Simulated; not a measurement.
`C[Si](F)(Cl)C#N` + ethylene → `C=C[Si](C)(F)Cl` + `C#N`  (formal exchange of groups at the Si–C bond)

Isolated molecules relaxed with PBE0-D4/def2-TZVP; ΔE leaves out vibrations. CCSD(T)/CBS is the MP2 limit (def2-TZVPP, def2-QZVPP) plus CCSD(T) − MP2 in def2-TZVPP, frozen cores. This one scheme is used for every species. DFT in def2-TZVPP. One conformer a species, not always the lowest.

Is it downhill or uphill in electronic energy at CCSD(T)/CBS, and by how much? (Estimate.)

Computed: Uphill: ΔE = +24.5 kJ/mol.

What do these levels give: B2PLYP, PBE, MP2/def2-TZVPP, SCS-MP2/def2-TZVPP, MP2/def2-QZVPP, HF/CBS(def2)? (Estimate.)

Computed: B2PLYP 29.7, PBE 27.8, MP2/def2-TZVPP 26.5, SCS-MP2/def2-TZVPP 28.6, MP2/def2-QZVPP 25.7, HF/CBS(def2) 33.3 kJ/mol.

Largest T1 diagnostic among the species: 0.014.

In def2-TZVPP, CCSD(T) changes the Hartree–Fock value by −7.1 kJ/mol (the triples alone add −0.6 kJ/mol) and MP2 changes it by −6.6 kJ/mol. The D4 term adds −5.7 kJ/mol with B3LYP and −3.2 kJ/mol with PBE0; it sums over pairs of atoms, weighted by their polarisabilities, and B3LYP, whose exchange is more repulsive, gets the larger term.

B3LYP here is the variant with VWN-RPA as its local correlation; programs differ in this.

Wall times of runs on species here: PBE0-D4/def2-TZVP vibrational analysis (3 runs), 3.6 s to 1.8 min each. They ran on 2 threads of AMD EPYC 7R13 (where recorded), plus one NVIDIA H100 GPU for one of the runs. Some shared hosts and GPUs; development build.
